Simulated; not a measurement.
`[NH2][AlH][CH2]Br` + `BO` → `B[O][AlH][NH2]` + `CBr`  (ligand exchange at the Al–C bond)

Calculated with an electronic-structure code (gas phase, PBE0-D4/def2-TZVP geometries, no zero-point term in ΔE). CCSD(T)/CBS adds triple-zeta CCSD(T) − MP2 to the extrapolated MP2 energy (def2 sets, frozen cores). This one scheme is used for every species. DFT in def2-TZVPP. B3LYP here is the variant with VWN-RPA as its local correlation; programs differ in this. For Br outer-core shells are correlated without core-valence functions, which leaves a few kJ/mol of doubt a bond. Scalar relativity is left out up to krypton. Each species was taken in one conformer, which may not be the lowest. Close contacts that the SMILES don't draw, and that count in the energies: Br···Al 2.84 Å in `[NH2][AlH][CH2]Br`.

`[NH2][AlH][CH2]Br`:

Cartesian coordinates in Å:
```
N -0.287 1.613 -0.728
Al 0.589 0.397 0.206
C -0.341 -1.255 0.691
Br 0.542 -2.262 -0.780
H -1.235 1.528 -1.057
H 0.134 2.449 -1.100
H 2.077 0.662 0.659
H -1.409 -1.350 0.508
H -0.070 -1.783 1.602
```

`BO`:

```xyz
5

B    -0.363   -0.001    0.213
O     0.843    0.464   -0.169
H    -0.959    0.647    1.024
H    -0.801   -1.019   -0.249
H     1.280   -0.091   -0.819
```

`B[O][AlH][NH2]`:

Cartesian coordinates in Å:
```
B 1.058 1.288 -1.391
O 0.668 0.391 -0.487
Al 0.194 -0.746 0.664
N -1.515 -0.856 1.065
H 1.104 0.981 -2.556
H 1.359 2.401 -1.037
H 1.273 -1.666 1.339
H -2.247 -0.292 0.665
H -1.895 -1.502 1.737
```

`CBr`:

Cartesian coordinates in Å:
```
C -0.128 -0.122 -0.057
Br 1.202 1.149 0.537
H -1.097 0.367 -0.025
H -0.100 -0.974 0.616
H 0.123 -0.420 -1.071
```

```json
{"level": "B3LYP-D4", "ΔE (eV)": "-1.41"}
{"level": "r2SCANh", "ΔE (eV)": "-1.37"}
{"level": "HF/def2-SVP", "ΔE (eV)": "-1.59"}
{"level": "MP2/def2-QZVPP", "ΔE (eV)": "-1.40"}
```

(1) What does CCSD(T)/CBS give? (Estimate.)

Largest T1 diagnostic among the species: 0.014.

Answers

(1) The calculation gave: -1.36 eV. The listed levels differ from it by -0.05, -0.01, -0.23, -0.04 eV.

In def2-TZVPP, CCSD(T) changes the Hartree–Fock value by +0.27 eV (the triples alone add +0.05 eV) and MP2 changes it by +0.24 eV. The D4 term adds +0.04 eV with B3LYP and +0.02 eV with PBE0; it sums over pairs of atoms, weighted by their polarisabilities, and B3LYP, whose exchange is more repulsive, gets the larger term.

CCSD(T)/CBS has its own doubt, a few kJ/mol and more with outer-core shells, so smaller differences from it don't rank the levels.

Wall-clock times of runs on species here (5 to 9 atoms): PBE0-D4/def2-TZVPP single point (4 runs), 0.65 to 2.9 s each on 2 to 4 threads; CCSD(T)/def2-SVP single point (4 runs), 0.3 to 3.4 s each on 2 to 4 threads; PBE0-D4/def2-TZVP relaxation (4 runs), 3.9 to 20 s each on 2 to 4 threads; MP2/def2-QZVPP single point (3 runs), 9.5 to 20 s each on 2 to 4 threads; CCSD(T)/def2-QZVPP single point, 37 s on 2 threads; PBE0-D4/def2-TZVP vibrational analysis (4 runs), 13 s to 1.9 min each on 2 to 4 threads. The processor was Arm Neoverse V1 (where recorded). Some hosts were shared with other jobs. The program was a development build.
